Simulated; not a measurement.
Effect of the nuclear size on the mendelevium ion Md3+, [Rn] 5f12. All-electron calculation, Dirac Kohn-Sham, LDA (Slater exchange, Perdew-Wang correlation), spin-unpolarised, spherical densities, finite nucleus; open shells fill j = l - 1/2 first; Fermi nuclear charge, rms radius 5.89 fm. Program: a radial shooting solver on a logarithmic mesh with Libxc functionals. The rms radius is varied about that value; shifts are against it.

\begin{tabular}{lrrrrrrrrr}
rms radius (fm) & total energy shift (eV) & density at nucleus (e/bohr^3) & 1s1/2 shift (meV) & 2s1/2 shift (meV) & 5p1/2 shift (meV) & 6s1/2 shift (meV) & 6p1/2 shift (meV) & 5f7/2 shift (meV) & 7s1/2 (empty) shift (meV) \\ \hline
5.1438 & -210 & 1.456e+07 & -78700 & -14700 & -28.0 & -55.3 & -4.38 & 4.16 & -9.30 \\
5.6977 & -55.3 & 1.354e+07 & -20700 & -3870 & -7.39 & -14.6 & -1.16 & 1.10 & -2.45 \\
5.8921 & 0 & 1.322e+07 & 0.000 & 0.000 & 0.000 & 0.000 & 0.000 & 0.000 & 0.000 \\
6.4813 & 171 & 1.235e+07 & 64100 & 11900 & 22.9 & 44.9 & 3.59 & -3.39 & 7.56 \\
7.2296 & 394 & 1.143e+07 & 148000 & 27500 & 53.1 & 104 & 8.32 & -7.83 & 17.4 \\
\end{tabular}

Slopes of the eigenvalues against <r^2> in GHz/fm^2, as finite differences over the two radii next to the reference (eigenvalue slopes, not the field-shift constants of lines): 1s1/2 2150000, 2s1/2 400000, 5p1/2 768, 6s1/2 1510, 6p1/2 120, 5f7/2 -114, 7s1/2 (empty) 254.

Run times: 5 timed runs behind this needed 0.16 s of wall time each, on one thread (processor not recorded).
